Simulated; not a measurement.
Cartesian coordinates in Å:
```
B -1.7572 0.2660 -1.8257
N -0.8796 0.7496 -0.8391
Si -0.5686 2.4569 -0.6710
Cl 1.3299 2.8838 -1.3219
C -0.1158 -0.1391 -0.0214
C 0.7850 -1.0187 -0.6078
C 1.5249 -1.8830 0.1823
C 1.3804 -1.8673 1.5616
C 0.4865 -0.9839 2.1470
C -0.2604 -0.1213 1.3604
H -2.3308 1.0541 -2.5185
H -1.9141 -0.9130 -1.9424
H -0.6233 2.8558 0.7513
H -1.5380 3.1923 -1.5032
H 0.9025 -1.0137 -1.6849
H 2.2240 -2.5676 -0.2838
H 1.9630 -2.5413 2.1783
H 0.3627 -0.9683 3.2236
H -0.9713 0.5587 1.8151
```

The species carries charge 0 and has multiplicity 1.

List the r2SCAN/def2-TZVPP orbital energies in eV (the Gaussian-basis code of the program). (Estimate.)

The calculation gave: Occupied: -2753.36, -1792.40, -385.96, -274.53, -273.45, -273.43, -273.43, -273.39, -273.35, -254.76, -193.29, -193.16, -193.15, -180.35, -142.72, -97.63, -97.58, -97.54, -24.34, -22.34, -21.51, -19.81, -19.31, -16.11, -15.90, -14.35, -14.07, -12.86, -12.02, -11.71, -11.30, -10.94, -10.48, -10.17, -9.77, -9.49, -9.20, -8.99, -8.45, -8.14, -7.88, -7.78, -6.78, -6.44. Lowest empty: -1.45, -1.23, -0.89, 0.02, 0.38, 1.08, 1.49, 1.57.
